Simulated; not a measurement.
Values are calculated unless marked as measured or tabulated.
The radon ion Rn52+, configuration [Ar] 3d10 4s2 4p4 (the NIST ground configuration). Level of theory: Dirac Kohn-Sham, BLYP, spin-unpolarised, spherical densities, finite nucleus; open shells fill j = l - 1/2 first; Fermi nuclear charge, rms radius 5.6915 fm (a radial shooting solver on a logarithmic mesh with Libxc functionals).

Spin-orbit splittings of the eigenvalues, e(l+1/2) - e(l-1/2), with zeta = 2 splitting/(2l+1) and mean radii in bohr:

shell,occ.,splitting (eV),zeta (eV),<r> j=l-1/2,<r> j=l+1/2
2p,6,2758,1839,0.05095,0.06034
3p,6,647.1,431.4,0.1507,0.1667
3d,10,137.4,54.95,0.1439,0.1487
4p,4,217.7,145.1,0.3147,0.3377

Time and hardware: the calculation behind this took 0.08 s of wall time on one thread (processor not recorded).
